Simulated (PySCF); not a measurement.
## Deuteron quadrupole couplings in Ga(H2S)Me3

Ga(H2S)Me3, C3H11GaS.
Z-matrix (Å and degrees, PBE0-D3(BJ)/def2-SVP geometry), rows numbered from 1:
```
Ga
S   1  2.7208
H   2  1.3506  1   96.13
H   2  1.3507  1   96.29  3    93.40
C   1  1.9849  2   95.82  3  -165.42
H   5  1.1035  1  109.28  2   176.52
H   5  1.1019  1  112.32  2    58.19
H   5  1.1011  1  112.60  2   -64.55
C   1  1.9847  2   95.82  3    74.15
H   9  1.1033  1  109.30  2   173.74
H   9  1.1015  1  111.83  2    55.52
H   9  1.1014  1  112.83  2   -67.19
C   1  1.9890  2   95.95  3   -45.80
H  13  1.1021  1  112.39  2    59.57
H  13  1.1020  1  112.38  2   -62.95
H  13  1.1033  1  109.70  2   178.32
```

Level: PBE0/pcSseg-1 (pcSseg-2 on Ga) (PySCF, non-relativistic); Q(2H) = 0.00286 b; rigid geometry, the same for H and D, with no vibrational averaging.

**Question.** Give the electric field gradient Vzz (the principal value of largest size), its asymmetry and the 2H coupling at each hydrogen.

**Answer.** 
```json
{"atom": "H3", "bonded to": "S2", "bond length (Å)": "1.351", "Vzz (au)": "0.2190", "η": "0.16", "χzz (kHz)": "147"}
{"atom": "H4", "bonded to": "S2", "bond length (Å)": "1.351", "Vzz (au)": "0.2189", "η": "0.16", "χzz (kHz)": "147"}
{"atom": "H6", "bonded to": "C5", "bond length (Å)": "1.104", "Vzz (au)": "0.2989", "η": "0.04", "χzz (kHz)": "201"}
{"atom": "H7", "bonded to": "C5", "bond length (Å)": "1.102", "Vzz (au)": "0.3020", "η": "0.05", "χzz (kHz)": "203"}
{"atom": "H8", "bonded to": "C5", "bond length (Å)": "1.101", "Vzz (au)": "0.3020", "η": "0.05", "χzz (kHz)": "203"}
{"atom": "H10", "bonded to": "C9", "bond length (Å)": "1.103", "Vzz (au)": "0.2993", "η": "0.04", "χzz (kHz)": "201"}
{"atom": "H11", "bonded to": "C9", "bond length (Å)": "1.102", "Vzz (au)": "0.3015", "η": "0.05", "χzz (kHz)": "203"}
{"atom": "H12", "bonded to": "C9", "bond length (Å)": "1.101", "Vzz (au)": "0.3025", "η": "0.05", "χzz (kHz)": "203"}
{"atom": "H14", "bonded to": "C13", "bond length (Å)": "1.102", "Vzz (au)": "0.3020", "η": "0.05", "χzz (kHz)": "203"}
{"atom": "H15", "bonded to": "C13", "bond length (Å)": "1.102", "Vzz (au)": "0.3019", "η": "0.05", "χzz (kHz)": "203"}
{"atom": "H16", "bonded to": "C13", "bond length (Å)": "1.103", "Vzz (au)": "0.2994", "η": "0.04", "χzz (kHz)": "201"}
```

**Question.** Average by the element that carries the hydrogen.

**Answer.** on S: 147 kHz over 2 positions, mean bond length 1.351 Å; on C: 202 kHz over 9 positions, mean bond length 1.102 Å.

**Question.** Give the 2H NMR doublet splittings at H7 for a magnetic field along the z, y and x axes of the gradient: 3χ/2, 3χ(1 + η)/4, 3χ(1 − η)/4.

**Answer.** With |χ| = 202.9 kHz and η = 0.051: 304, 160 and 145 kHz, to first order and without motion.

Geometry: PBE0-D3(BJ)/def2-SVP; no solvent, vibrations or thermal averaging. The calculation is non-relativistic, for gallium too. The small basis limits the accuracy of the gradients.

The run behind these numbers computed NMR shieldings as well. On one thread of an AMD EPYC 9R45, shared host with 96 logical CPUs at a one-minute load of 57, this took 23 s wall (with the writing of density and orbital grids) and 1.0 GiB of memory at its peak.
